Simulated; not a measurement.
Eu+, configuration [Kr] 4d10 4f7 5s2 5p5 6s1 5d1 (not the ground configuration).

All-electron calculation, Dirac Kohn-Sham, PBE, spin-unpolarised, spherical densities, finite nucleus; open shells fill j = l - 1/2 first; Fermi nuclear charge, rms radius 5.1115 fm. Program: a radial shooting solver on a logarithmic mesh with Libxc functionals.

Energy parts (eV):
part                      energy
total                 -295255.17
kinetic                321000.80
electron-nucleus      -724006.76
Hartree                114361.05
exchange-correlation    -6610.26

Orbitals (lengths in bohr, moments of r in powers of bohr; <r^-3> diverges for s and p1/2; r(max) is where P^2 peaks; r(90%) holds 90 % of the orbital's charge):
| orbital | occ. | eigenvalue (eV) | <r^-3> | r(90%) | <1/r> | r(max) | small-component weight |
|---|---|---|---|---|---|---|---|
| 1s1/2 | 2 | -48322.22 | - | 0.0403 | 70.22 | 0.01420 | 5.50e-02 |
| 2s1/2 | 2 | -7938.463 | - | 0.147 | 16.72 | 0.08072 | 1.21e-02 |
| 2p1/2 | 2 | -7532.205 | - | 0.130 | 16.70 | 0.06107 | 1.22e-02 |
| 2p3/2 | 4 | -6884.154 | 9386 | 0.139 | 14.82 | 0.06680 | 1.13e-02 |
| 3s1/2 | 2 | -1753.229 | - | 0.366 | 6.087 | 0.2291 | 3.82e-03 |
| 3p1/2 | 2 | -1577.653 | - | 0.359 | 6.002 | 0.2162 | 3.76e-03 |
| 3p3/2 | 4 | -1445.547 | 1975 | 0.377 | 5.528 | 0.2283 | 3.52e-03 |
| 3d3/2 | 4 | -1141.571 | 330.7 | 0.349 | 5.404 | 0.1818 | 3.40e-03 |
| 3d5/2 | 6 | -1112.824 | 295.1 | 0.354 | 5.285 | 0.1852 | 3.33e-03 |
| 4s1/2 | 2 | -354.8824 | - | 0.814 | 2.537 | 0.5279 | 1.20e-03 |
| 4p1/2 | 2 | -287.0583 | - | 0.843 | 2.431 | 0.5329 | 1.13e-03 |
| 4p3/2 | 4 | -257.9513 | 436.0 | 0.886 | 2.270 | 0.5589 | 1.04e-03 |
| 4d3/2 | 4 | -146.2883 | 61.55 | 0.976 | 2.049 | 0.5688 | 8.81e-04 |
| 4d5/2 | 6 | -141.0696 | 54.19 | 0.991 | 2.010 | 0.5773 | 8.58e-04 |
| 5s1/2 | 2 | -53.0688 | - | 1.98 | 0.9687 | 1.232 | 2.53e-04 |
| 5p1/2 | 2 | -34.7271 | - | 2.26 | 0.8526 | 1.346 | 2.00e-04 |
| 5p3/2 | 3 | -30.8212 | 57.69 | 2.40 | 0.7963 | 1.422 | 1.79e-04 |
| 4f5/2 | 6 | -11.5617 | 7.045 | 1.64 | 1.432 | 0.5906 | 4.76e-04 |
| 4f7/2 | 1 | -10.9376 | 6.778 | 1.67 | 1.413 | 0.5958 | 4.66e-04 |
| 6s1/2 | 1 | -9.1052 | - | 5.41 | 0.3379 | 3.292 | 3.60e-05 |
| 5d3/2 | 1 | -8.4236 | 3.397 | 4.10 | 0.5002 | 1.972 | 7.14e-05 |
| 5d5/2 | 0 | -8.1444 | 2.920 | 4.21 | 0.4877 | 2.017 | 6.80e-05 |
| 6p1/2 | 0 | -5.9350 | - | 6.70 | 0.2721 | 4.012 | 2.37e-05 |
| 6p3/2 | 0 | -5.5599 | 5.650 | 7.02 | 0.2587 | 4.227 | 2.18e-05 |

The highest occupied level is 5d3/2 at -8.424 eV. The density falls to 0.001 e/bohr^3 at r = 4.65 bohr.

Run time: the run behind this needed 0.2 s of wall time on one thread (processor not recorded).
